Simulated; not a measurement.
The numbers below are computed, except where a source is named.
Species: No37+. Configuration: [Kr] 4d10 4f13.75 5s2 5p3 5d0.25 (fractional occupations, a model configuration). Level of theory: Dirac Kohn-Sham, PBEsol, spin-unpolarised, spherical densities, finite nucleus; open shells are shared between the two j in proportion to 2j + 1; Fermi nuclear charge, rms radius 5.9 fm (estimated from 0.836 A^(1/3) + 0.57 fm) (a radial shooting solver on a logarithmic mesh with Libxc functionals).

Normalised radial functions P(r) = r R(r) (large component), r in bohr:

r	4f7/2	5p3/2	5d3/2
0.000973	0.0000	0.0053	0.0002
0.001277	0.0000	0.0086	0.0003
0.001676	0.0000	0.0139	0.0005
0.0022	0.0000	0.0224	0.0010
0.002888	0.0000	0.0358	0.0018
0.003791	0.0000	0.0565	0.0033
0.004976	0.0000	0.0879	0.0060
0.006531	0.0001	0.1338	0.0112
0.008573	0.0004	0.1983	0.0209
0.01125	0.0010	0.2829	0.0386
0.01477	0.0026	0.3830	0.0705
0.01939	0.0068	0.4812	0.1253
0.02545	0.0172	0.5400	0.2140
0.0334	0.0419	0.5002	0.3448
0.04384	0.0967	0.2987	0.5107
0.05755	0.2097	-0.0787	0.6681
0.07554	0.4196	-0.5172	0.7183
0.09915	0.7606	-0.7375	0.5250
0.1301	1.2212	-0.4374	0.0162
0.1708	1.6931	0.3482	-0.6437
0.2242	1.9682	0.9950	-0.9925
0.2943	1.8541	0.7088	-0.5691
0.3863	1.3574	-0.4981	0.5222
0.5071	0.7260	-1.5357	1.4586
0.6656	0.2579	-1.4609	1.4641
0.8736	0.0530	-0.6869	0.7684
1.147	0.0053	-0.1539	0.2021
1.505	0.0002	-0.0140	0.0228
1.976	0.0000	-0.0004	0.0009
2.593	0.0000	0.0000	0.0000

4f7/2: eigenvalue -1786.1 eV, 0 radial nodes, <r> = 0.287 bohr, 90 % of the charge inside 0.435 bohr. 5p3/2: eigenvalue -1324.5 eV, 3 radial nodes at r = 0.0548, 0.153, 0.349 bohr, <r> = 0.568 bohr, 90 % of the charge inside 0.794 bohr. 5d3/2: eigenvalue -1188.8 eV, 2 radial nodes at r = 0.131, 0.343 bohr, <r> = 0.582 bohr, 90 % of the charge inside 0.823 bohr.

Run time: the calculation behind this needed 0.16 s of wall time on one thread (processor not recorded).
